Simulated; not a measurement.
Numerical settings for neutral neptunium, [Rn] 5f4 6d1 7s2. Calculated with a radial shooting solver on a logarithmic mesh with Libxc functionals: scalar-relativistic Kohn-Sham, r2SCAN, spin-unpolarised, spherical densities, finite nucleus; meta-GGA in the generalised Kohn-Sham scheme; Fermi nuclear charge, rms radius 5.7436 fm. The defaults (mesh step 0.008 in ln r, mesh end at 40 bohr or more with all orbitals vanishing there, Anderson mixing 0.5 over 9 steps, residual threshold near 1e-9 with the energy settled to 1e-9 hartree or 1e-11 of itself, here a cap of 82 iterations) give E = -28751.666 hartree and 6d at -2.177 eV in 11 iterations. Run on one thread of a shared host, so times are rough (Arm Neoverse V2): 0.15 s of CPU time, 0.15 s wall, 11 iterations on 2440 mesh points. Changes against that run (0 stands for a change within the tolerance of the run):

| setting | iterations | converged | E (mhartree) | e(6d) (meV) | CPU (s) |
|---|---|---|---|---|---|
| mesh step in ln r 0.012 | 11 | yes | +0.00786 | 0 | 0.1 |
| mesh step in ln r 0.003 | 12 | yes | -0.00125 | +0.0475 | 0.41 |
| mesh step in ln r 0.05 | 11 | yes | -8.57 | -0.0219 | 0.03 |
| residual threshold 1e-05 | 10 | yes | 0 | -0.0588 | 0.14 |
| residual threshold 1e-13 | 31 | yes | 0 | -0.0473 | 0.26 |
| mixing 1.5 | 19 | yes | 0 | -0.0361 | 0.26 |
| linear mixing, mixing 0.5 | 22 | yes | +0.0021 | -0.0189 | 0.25 |
| linear mixing, mixing 0.2 | 62 | yes | +0.00326 | -0.0312 | 0.64 |
| mixing history 20 | 11 | yes | 0 | 0 | 0.15 |
| iteration cap 2 | 2 | no | +1.28e+03 | -2.35e+03 | 0.04 |

Settings that end as converged yet miss the energy by more than 1 mhartree: mesh step in ln r 0.05 (-0.00857 hartree). A mesh that ends early acts as a hard wall.
